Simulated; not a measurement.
Reactions of `BN1C[SiH2]1`.

Program: an electronic-structure code. Geometries: PBE0-D4/def2-TZVP. ΔE: electronic, gas phase. CBS: MP2 limit from def2 TZ/QZ plus the TZ coupled-cluster correction, frozen cores. This one scheme is used for every species. Functionals use def2-TZVPP. For Ge outer-core shells are correlated without core-valence functions, which leaves a few kJ/mol of doubt a bond. Scalar relativity is left out up to krypton. Each species was taken in one conformer, which may not be the lowest.

```json
{"reaction": "`BN1C[SiH2]1` + `C[CH2][GeH2][SiH3]` → `B[CH2][GeH2][SiH3]` + `CN1C[SiH2]1`", "MP2/CBS(def2) (eV)": "1.44", "ωB97M-V (eV)": "1.43", "PBE-D4 (eV)": "1.37"}
{"reaction": "`BN1C[SiH2]1` + `N=C(F)S` → `B/N=C(/F)S` + `C1N[SiH2]1`", "MP2/CBS(def2) (eV)": "0.32", "ωB97M-V (eV)": "0.31", "PBE-D4 (eV)": "0.22"}
{"reaction": "`BN1C[SiH2]1` + `CN[SiH2]N` → `BN[SiH2]NC` + `C1N[SiH2]1`", "MP2/CBS(def2) (eV)": "0.04", "ωB97M-V (eV)": "0.02", "PBE-D4 (eV)": "0.03"}
{"reaction": "`BN1C[SiH2]1` + `COCN` → `BNCOC` + `C1N[SiH2]1`", "MP2/CBS(def2) (eV)": "-0.01", "ωB97M-V (eV)": "-0.01", "PBE-D4 (eV)": "0.00"}
{"reaction": "`BN1C[SiH2]1` + `N=C=O` → `BN=C=O` + `C1N[SiH2]1`", "MP2/CBS(def2) (eV)": "0.34", "ωB97M-V (eV)": "0.35", "PBE-D4 (eV)": "0.34"}
{"reaction": "`BN1C[SiH2]1` + `[AlH2][SH]` → `B[S][AlH2]` + `C1N[SiH2]1`", "MP2/CBS(def2) (eV)": "0.62", "ωB97M-V (eV)": "0.68", "PBE-D4 (eV)": "0.63"}
{"reaction": "`BN1C[SiH2]1` + `[NH2][GeH3]` → `B[NH][GeH3]` + `C1N[SiH2]1`", "MP2/CBS(def2) (eV)": "-0.03", "ωB97M-V (eV)": "-0.05", "PBE-D4 (eV)": "-0.03"}
```

Question: Give the CCSD(T)/CBS values in the same order. (Best estimate.)

Answer: Computed: 1.44, 0.33, 0.02, -0.02, 0.34, 0.63, -0.05 eV.

Largest T1 diagnostic: 0.018, for `N=C=O`.

Wall-clock times of runs on species here (4 to 14 atoms): PBE-D4/def2-TZVPP single point (17 runs), 1.2 to 3.5 s each on 2 to 4 threads, plus one NVIDIA H100 GPU for one of the runs; PBE0-D4/def2-TZVP vibrational analysis (12 runs), 16 s to 2.8 min each on 2 to 4 threads. They ran on various AMD EPYC, Arm Neoverse and Intel Xeon processors (where recorded). Some hosts and some GPUs were shared, and the program was a development build.
